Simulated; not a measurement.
Values are calculated unless marked as measured or tabulated.
Md XXVIII, 74 electrons, occupied as [Xe] 4f14 5d6.

Code: a radial shooting solver on a logarithmic mesh with Libxc functionals. Model: scalar-relativistic Kohn-Sham, SCAN, spin-polarised, spherical densities, finite nucleus; open shells are filled with parallel spins first (spin-orbit coupling, left out, can overturn this in heavy ions); meta-GGA in the generalised Kohn-Sham scheme; Fermi nuclear charge, rms radius 5.89 fm (estimated from 0.836 A^(1/3) + 0.57 fm).

Energy parts (Ry):
total: -70655.2007
kinetic: 86949.0892
electron-nucleus: -178321.1509
Hartree: 21781.3713
exchange-correlation: -1064.5105

Orbitals (lengths in bohr, moments of r in powers of bohr; r(max) is where P^2 peaks):
| orbital | occ. | eigenvalue (Ry) | <r^2> | <1/r> | r(max) |
|---|---|---|---|---|---|
| 1s up | 1 | -10811.30 | 0.0001987 | 146.7 | 0.006773 |
| 1s down | 1 | -10811.29 | 0.0001987 | 146.7 | 0.006773 |
| 2s up | 1 | -2144.430 | 0.002928 | 34.69 | 0.04151 |
| 2s down | 1 | -2144.355 | 0.002928 | 34.69 | 0.04151 |
| 2p up | 3 | -1725.974 | 0.002774 | 27.27 | 0.03659 |
| 2p down | 3 | -1725.894 | 0.002774 | 27.28 | 0.03659 |
| 3s up | 1 | -598.0779 | 0.01878 | 12.66 | 0.1183 |
| 3s down | 1 | -598.0394 | 0.01878 | 12.66 | 0.1183 |
| 3p up | 3 | -483.9435 | 0.02101 | 10.62 | 0.1235 |
| 3p down | 3 | -483.8947 | 0.02101 | 10.62 | 0.1235 |
| 3d up | 5 | -398.7878 | 0.01768 | 9.716 | 0.1016 |
| 3d down | 5 | -398.7079 | 0.01768 | 9.716 | 0.1017 |
| 4s up | 1 | -199.0485 | 0.08445 | 5.566 | 0.2620 |
| 4s down | 1 | -198.9181 | 0.08447 | 5.563 | 0.2621 |
| 4p up | 3 | -161.6032 | 0.1010 | 4.775 | 0.2842 |
| 4p down | 3 | -161.4921 | 0.1009 | 4.774 | 0.2843 |
| 4d up | 5 | -128.8733 | 0.1086 | 4.311 | 0.2863 |
| 4d down | 5 | -128.7376 | 0.1084 | 4.312 | 0.2864 |
| 4f up | 7 | -96.29518 | 0.1006 | 3.979 | 0.2439 |
| 4f down | 7 | -96.15147 | 0.1003 | 3.982 | 0.2439 |
| 5s up | 1 | -83.68173 | 0.3227 | 2.665 | 0.5252 |
| 5s down | 1 | -83.07243 | 0.3212 | 2.676 | 0.5235 |
| 5p up | 3 | -70.77419 | 0.3944 | 2.328 | 0.5810 |
| 5p down | 3 | -70.11167 | 0.3935 | 2.334 | 0.5803 |
| 5d up | 5 | -58.24200 | 0.4685 | 2.079 | 0.6279 |
| 5d down | 1 | -57.58542 | 0.4686 | 2.081 | 0.6260 |

The highest occupied level is 5d down at -783.49 eV. Summed over all electrons, <r^2> = 9.448 bohr^2, which gives a Langevin (diamagnetic) susceptibility term of -7.48 x 10^-6 cm^3/mol. Spin moment in Bohr magnetons: 4.

Empty levels of this run are not shown, since the potential may be unsettled where no density lies.

The calculation behind this took 0.28 s of wall time on one thread (processor not recorded).
